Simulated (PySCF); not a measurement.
# Deuteron quadrupole couplings in `C[SiH2]N(C(C)C)C(C)C`

C7H19NSi.
Structure used (PBE0-D3(BJ)/def2-SVP), in Å, numbered top down from 1:
```
atom  x, y, z in Å
C1     2.221   -0.712   -2.500
Si2    1.243   -1.456   -1.075
N3     0.117   -0.351   -0.343
C4    -1.319   -0.357   -0.604
C5    -2.017   -1.564    0.018
C6    -1.631   -0.235   -2.095
C7     0.656    0.706    0.507
C8     0.114    0.642    1.934
C9     0.492    2.098   -0.102
H10    2.974   -1.422   -2.877
H11    1.551   -0.441   -3.331
H12    2.747    0.202   -2.178
H13    2.222   -1.901   -0.029
H14    0.489   -2.649   -1.571
H15   -1.734    0.543   -0.118
H16   -3.108   -1.513   -0.123
H17   -1.808   -1.618    1.097
H18   -1.662   -2.500   -0.440
H19   -1.249   -1.108   -2.649
H20   -1.165    0.667   -2.518
H21   -2.716   -0.183   -2.274
H22    1.744    0.517    0.575
H23    0.595    1.398    2.574
H24    0.297   -0.351    2.370
H25   -0.971    0.831    1.960
H26    0.944    2.138   -1.105
H27   -0.570    2.374   -0.199
H28    0.974    2.864    0.525
```

Level: PBE0/pcSseg-1 (PySCF, non-relativistic); Q(2H) = 0.00286 b; rigid geometry, the same for H and D, with no vibrational averaging.

Task: Rank these positions by the coupling χzz of a deuteron there, largest first.
A. H26 (methyl hydrogen)
B. H19 (methyl hydrogen)
C. H22 (methine hydrogen)
D. H13 (Si–H hydrogen)
E. H15 (methine hydrogen)

Result: A (197 kHz), B (193 kHz), E (186 kHz), C (182 kHz), D (92 kHz).

Task: Give the electric field gradient Vzz (the principal value of largest size), its asymmetry and the 2H coupling at each hydrogen.

Result: 
```csv
atom,bonded to,bond length (Å),Vzz (au),η,χzz (kHz)
H10,C1,1.102,0.2975,0.01,200
H11,C1,1.101,0.2986,0.02,201
H12,C1,1.102,0.2985,0.01,201
H13,Si2,1.500,0.1372,0.03,92
H14,Si2,1.496,0.1398,0.04,94
H15,C4,1.103,0.2771,0.06,186
H16,C5,1.102,0.2916,0.02,196
H17,C5,1.100,0.2944,0.02,198
H18,C5,1.101,0.2894,0.02,194
H19,C6,1.103,0.2873,0.02,193
H20,C6,1.100,0.2934,0.01,197
H21,C6,1.101,0.2919,0.02,196
H22,C7,1.106,0.2705,0.08,182
H23,C8,1.101,0.2924,0.02,197
H24,C8,1.100,0.2934,0.01,197
H25,C8,1.102,0.2909,0.02,195
H26,C9,1.100,0.2934,0.02,197
H27,C9,1.102,0.2910,0.02,196
H28,C9,1.101,0.2922,0.02,196
```

Task: Average by the element that carries the hydrogen.

Result: on C: 195 kHz over 17 positions, mean bond length 1.102 Å; on Si: 93 kHz over 2 positions, mean bond length 1.498 Å.

Task: A static deuteron (I = 1) shows a doublet split by (3/2)χ, (3/4)χ(1 + η) and (3/4)χ(1 − η) with the field along z, y and x of the gradient. What are these for H17?

Result: With |χ| = 197.8 kHz and η = 0.019: 297, 151 and 146 kHz, to first order and without motion.

Isolated species at its PBE0-D3(BJ)/def2-SVP geometry (one conformer only). These gradients aren't converged with respect to the basis.

Run time: the PBE0/pcSseg-1 NMR shielding run behind this (28 atoms in its input) took 2.2 min of wall time on one thread of Arm Neoverse N1, with a peak memory of 1.3 GiB. The host was shared, so the time is rough.
